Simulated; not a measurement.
Species: Ho V. Configuration: [Xe] 4f9.

Method: scalar-relativistic Kohn-Sham, PBEsol, spin-polarised, spherical densities, point nucleus; open shells are filled with parallel spins first (spin-orbit coupling, left out, can overturn this in heavy ions); computed with a radial shooting solver on a logarithmic mesh with Libxc functionals.

Energy parts (eV):
total: -343112.76
kinetic: 371104.78
electron-nucleus: -837657.66
Hartree: 130636.23
exchange-correlation: -7196.11

Orbitals (lengths in bohr, moments of r in powers of bohr; <r^-3> diverges for s and p1/2):
orbital  occ.  eigenvalue (eV)      <r^2>  <r^-3>   <1/r>      <r^4>
1s up       1        -55532.10  0.0005883       -   76.05  9.258e-07
1s down     1        -55532.10  0.0005883       -   76.05  9.258e-07
2s up       1        -9334.523   0.009173       -   17.68  0.0001448
2s down     1        -9334.451   0.009173       -   17.68  0.0001448
2p up       3        -8276.145   0.007444   13540   16.38  0.0001096
2p down     3        -8276.093   0.007444   13540   16.38  0.0001096
3s up       1        -2129.508    0.06047       -   6.511   0.005511
3s down     1        -2127.195    0.06039       -   6.516   0.005496
3p up       3        -1806.168    0.06081    2895   6.093   0.005810
3p down     3        -1803.862    0.06071    2901   6.098   0.005791
3d up       5        -1395.550    0.05081   385.9   5.777   0.004579
3d down     5        -1393.778    0.05070   386.7   5.782   0.004557
4s up       1        -466.5161     0.3025       -   2.757     0.1329
4s down     1        -461.7005     0.3027       -   2.756     0.1332
4p up       3        -359.7684     0.3418   658.2   2.528     0.1744
4p down     3        -355.0320     0.3423   656.7   2.526     0.1751
4d up       5        -215.5794     0.4057   74.10   2.239     0.2664
4d down     5        -210.9394     0.4074   73.78   2.235     0.2696
4f up       7         -57.4738     0.6855   11.20   1.729      1.103
4f down     2         -53.2319     0.7247   10.93   1.705      1.276
5s up       1         -98.2630      1.664       -   1.092      4.017
5s down     1         -96.1058      1.698       -   1.078      4.190
5p up       3         -71.1763      2.189   100.2  0.9386      7.123
5p down     3         -69.5915      2.244   96.09  0.9240      7.496

The highest occupied level is 4f down at -53.232 eV. The density falls to 0.001 e/bohr^3 at r = 3.00 bohr.

Timing: the run behind this needed 0.37 s of wall time on one thread (processor not recorded).
